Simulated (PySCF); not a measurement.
Isomers of C5H16BN, from PBE0-D3(BJ)/def2-SVP geometry optimisation, gas phase (PySCF 2.14.0). One conformer each, no zero-point energy, no frequencies.

Question: Which is lower in electronic energy at this level?
A. `[CH3:1][CH2:2][C:3]([CH3:4])([CH3:5])[BH2-:6][NH3+:7]` with C1–C2–C3–C4 180°, C2–C3–B6–N7 54°: A = 2504, B = 2179, C = 1640 MHz, dipole 5.02 D
B. `[BH3-:1][N+:2]([CH3:3])([CH3:4])[CH2:5][CH2:6][CH3:7]` with B1–N2–C5–C6 179°, N2–C5–C6–C7 180°: A = 4201, B = 1451, C = 1421 MHz, dipole 5.36 D

Answer: A. That is `CCC(C)(C)[BH2-][NH3+]`, 17.9 kcal/mol below the other.

```json
{"SMILES": "CCC(C)(C)[BH2-][NH3+]", "mapped SMILES": "[CH3:1][CH2:2][C:3]([CH3:4])([CH3:5])[BH2-:6][NH3+:7]", "E (Eh)": "-279.25083", "relative (kcal/mol)": "0.0", "relative (kJ/mol)": "0.0", "dipole (D)": "5.02"}
{"SMILES": "[BH3-][N+](C)(C)CCC", "mapped SMILES": "[BH3-:1][N+:2]([CH3:3])([CH3:4])[CH2:5][CH2:6][CH3:7]", "E (Eh)": "-279.22232", "relative (kcal/mol)": "17.9", "relative (kJ/mol)": "74.9", "dipole (D)": "5.36"}
```

As drawn, the lower has an N–H bond, which the higher lacks.

Cost: of two timed runs behind this (PBE0-D3(BJ)/def2-SVP geometry optimisation; inputs of 23 atoms), the shorter took 58 s of wall time and the longer 79 s, on one thread (processor not recorded).
